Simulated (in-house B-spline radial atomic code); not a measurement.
RPA and G0W0 on B3LYP (VWN-RPA): U⁶⁺

Configuration [Xe] 4f14 5d10 6s2 6p6, mean-field start B3LYP (VWN-RPA). Computed with a B-spline radial code for spherical atoms: all electrons, scalar-relativistic (spin-free one-electron X2C), finite nucleus, each spin shell either full or empty, empty states to l = 9 with an (l + 1/2)⁻⁴ tail; G0W0 by contour deformation at full frequency.

Without the two-electron picture change, the correlation of inner shells comes somewhat too large for so heavy an element.

Spin-orbit coupling, left out, splits p levels strongly here.

Command:
```bash
python run_gw.py task.json out
```
Settings (radii: box in bohr, nucleus in fm):
```
Z                        92
electrons                86
configuration            [Xe] 4f14 5d10 6s2 6p6
hamiltonian              x2c
method                   b3lyp
lmax                     9
rms_radius               5.8571
spin_polarised           False
box_radius               9.29
intervals                66
```

Cost of the run: 8.1 s on 1 thread of Arm Neoverse N1 (shared host).

Energies (hartree):

```tsv
term	value
mean-field total	-27981.66049
Hartree-Fock functional on these orbitals	-27973.90973
direct second order	-8.8235
second-order exchange	2.1735
SOSEX correction	2.0648
```

What is the RPA correlation energy, and what remains with SOSEX?

RPA gives -7.8721 hartree (-2.49 eV per electron); RPA + SOSEX gives -5.8073, and the second-order doubles -6.65 hartree (no singles). RPA lacks exchange-type terms and so overcorrelates at short range.

Quasi-particle levels (eV):

```tsv
level	occupied	mean field	Σx - vxc	Σc	QP weight	G0W0
6p	yes	-87.71	-4.59	?	?	?
5f	no	-69.34	10.41	-4.55	0.941	-63.48
```

G0W0 = mean field + (Σx - vxc) + Σc, with Σc (partial-wave tail included) taken at the quasi-particle energy. Only the outer levels were computed. Levels of low weight are left out.

Where does G0W0 put 6p?

At -93.32 eV, with Σc = -1.02 eV and a quasi-particle weight of 0.940. The tabulated removal energy is 89 ± 2 eV (NIST, tabulated theory); the calculation leaves out spin-orbit coupling, Breit and QED terms, and what these don't explain is the method's own error.
